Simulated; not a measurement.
Input (B3LYP-D3(BJ)/def2-TZVP):

Input:
```yaml
crystal:
  periodic: [false, false, false]
  atoms:
    - {symbol: S, position_ang: [-0.92035393, 0.43063448, 0.49840136]}
    - {symbol: S, position_ang: [0.89780411, 0.47923797, -0.44665398]}
    - {symbol: H, position_ang: [-1.52171139, -0.42882661, -0.29109215]}
    - {symbol: H, position_ang: [1.53036999, -0.48481771, 0.27813813]}
basis:
  gaussian:
    orbitals: def2-TZVP
hamiltonian:
  xc: b3lyp
  dispersion: d3bj
total_charge: -1
magnetization: {spin_polarized: true, initial_magnetization: 1}
relax: {f_tol: 0.002, max_steps: 150}
```

End of the output:

```
reference -21705.77235124 eV, -797.6724212072 hartree; 18, 17 occupied and 68, 69 virtual orbitals, 630 factors
relax step   9: F+E_penalty+E_count = -21705.89606351 eV  Δ(F+E_penalty+E_count) = -2.959e-6 eV  max|allowed force component| = 1.295e-3 eV/Å  Δτ_max = 0.0047 Å  (32 SCF iters, accepted)
integrals: 0.02 GiB planned
630 factors; their error is unknown
mean field: 0.28 GiB planned
mean field evaluation 96: about -21705.7344 eV, gradient 9.0e-2 eV
mean field -21705.77213338 eV, -797.6724132010 hartree, gradient 8.7e-6 eV, S^2 0.754203; 1 other end points of the search recorded, 0 dependent functions left out
the calculation of the forces begins
reference -21705.77235124 eV, -797.6724212072 hartree; 18, 17 occupied and 68, 69 virtual orbitals, 630 factors
Total energy: -21705.89628136 eV, -797.6769755552 hartree
Atom 0 at    -1.298898     0.427499     0.668276 Å, force     0.000651     0.000846     0.000563 eV/Å
Atom 1 at     1.297121     0.472655    -0.609536 Å, force    -0.001295    -0.001134     0.001219 eV/Å
Atom 2 at    -1.618715    -0.431670    -0.311843 Å, force     0.000060    -0.000456    -0.001050 eV/Å
Atom 3 at     1.606601    -0.472256     0.291896 Å, force     0.000583     0.000744    -0.000732 eV/Å
Dipole moment:    -0.000963    -0.191627    -0.008410 e Å
```
